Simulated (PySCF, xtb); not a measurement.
Al(H)3(OMe2) (C2H9AlO), SMILES COC.[AlH3] (of its parts, which are bonded in the computed structure), neutral, multiplicity 1.

GFN2-xTB (xtb) at its own geometry gives an orbital gap of 6.23 eV and a dipole moment of 5.51 D.

Geometry: PBE0-D3(BJ)/def2-SVP.

### Question
What does B3LYP/def2-TZVP (PySCF) give? (Estimate from the structure and the level; the computed values follow.)

### Answer
gap 7.12 eV (levels -7.19 and -0.07 eV), dipole 5.07 D.
